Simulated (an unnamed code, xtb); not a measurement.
# C6H6N2: which of two isomers lies lower

Structure I is `CC#Cc1ncc[nH]1`, a singlet and structure II is `CC#Cc1cc[nH]n1`, a singlet. Both are isolated molecules in the gas phase, relaxed with r2SCAN-D4/def2-SVP.

**Question.** Estimate E(II) − E(I) at the level CCSD(T)/def2-SVP + ΔMP2/def2-TZVPP.

**Answer.** Calculated at CCSD(T)/def2-SVP + ΔMP2/def2-TZVPP: E(II) − E(I) = +0.490 eV, so structure I lies lower.

The same difference at several levels:

| level | geometry | E(II) − E(I) (eV) | departure from the last row (eV) | job, with rough time for the two |
| --- | --- | --- | --- | --- |
| GFN2-xTB | GFN2-xTB | +0.573 | +0.083 | optimisation |
| HF/STO-3G | GFN2-xTB | +0.345 | −0.145 | single point, 0.56 s |
| r2SCAN-D4/def2-SVP//GFN2-xTB | GFN2-xTB | +0.516 | +0.026 | single point, 5.6 s |
| r2SCAN-D4/def2-SVP | r2SCAN-D4/def2-SVP | +0.514 | +0.024 | optimisation, 44 s |
| HF/def2-SVP | r2SCAN-D4/def2-SVP | +0.626 | +0.136 | part of the CCSD(T) run |
| MP2/def2-SVP | r2SCAN-D4/def2-SVP | +0.491 | +0.001 | part of the CCSD(T) run |
| CCSD(T)/def2-SVP | r2SCAN-D4/def2-SVP | +0.500 | +0.010 | single point |
| CCSD(T)/def2-SVP + ΔMP2/def2-TZVPP | r2SCAN-D4/def2-SVP | +0.490 |  | single point, 2.1 min |

As drawn, II has 1 C∷C, 1 N∷N in place of 2 C∷N (∷ is an aromatic bond).

The levels shown agree on the order. The largest departure from CCSD(T)/def2-SVP + ΔMP2/def2-TZVPP is that of HF/STO-3G, 0.145 eV. The last row adds to CCSD(T) the change of the MP2 difference between the two basis sets, here −0.010 eV.

With thermal terms from frequencies at re-optimised GFN2-xTB minima (ideal gas, soft modes damped towards free rotors, one conformer each, 298.15 K, 1 atm): the zero-point term adds +0.001 eV; ΔH is +0.491 and ΔG +0.486 eV.

The correlated steps freeze 8 core orbitals. Codes used: unnamed code, xtb 6.7.1; the last row on 4 threads of Arm Neoverse N1 on a shared host.

Wall time of the runs with 14 atoms in the input: unnamed code (10 runs), 0.28 to 50 s each. They ran on 4 threads of Arm Neoverse N1. Each time covers all that its run computed. The machines were shared, so the times are rough. The unnamed code was a development build.
